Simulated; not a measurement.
Species: the iridium ion Ir35+. Configuration: [Ar] 3d10 4s1 4p6 4d6 5p1 (not the ground configuration).

All-electron calculation, Dirac Kohn-Sham, SOGGA, spin-unpolarised, spherical densities, finite nucleus; open shells are shared between the two j in proportion to 2j + 1; Fermi nuclear charge, rms radius 5.4032 fm. Program: a radial shooting solver on a logarithmic mesh with Libxc functionals.

Energy parts (eV):
part                       energy
total                  -465938.93
kinetic                 533193.30
electron-nucleus      -1105672.66
Hartree                 114260.06
exchange-correlation     -7719.63

Orbitals (lengths in bohr, moments of r in powers of bohr):
orbital,occ.,eigenvalue (eV),<1/r>,small-component weight
1s1/2,2,-77420.35,92.11,8.49e-02
2s1/2,2,-14745.81,22.55,1.94e-02
2p1/2,2,-14191.58,22.52,1.95e-02
2p3/2,4,-12565.15,18.59,1.74e-02
3s1/2,2,-4547.371,8.348,6.54e-03
3p1/2,2,-4301.449,8.262,6.48e-03
3p3/2,4,-3938.910,7.246,5.91e-03
3d3/2,4,-3530.975,7.129,5.77e-03
3d5/2,6,-3452.419,6.895,5.61e-03
4s1/2,1,-1948.803,3.869,2.65e-03
4p1/2,2,-1842.875,3.792,2.58e-03
4p3/2,4,-1734.089,3.453,2.40e-03
4d3/2,2.4,-1562.459,3.326,2.26e-03
4d5/2,3.6,-1539.558,3.249,2.22e-03
5p1/2,0.333333,-1016.640,2.100,1.28e-03
5p3/2,0.666667,-972.9736,1.959,1.22e-03

The highest occupied level is 5p3/2 at -972.97 eV. Summed over all electrons, <r^2> = 3.693 bohr^2, which gives a Langevin (diamagnetic) susceptibility term of -2.93 x 10^-6 cm^3/mol.

Run on one thread of a shared host, so times are rough (Arm Neoverse V2): 0.1 s of CPU time, 0.1 s wall, 14 iterations on 2189 mesh points.
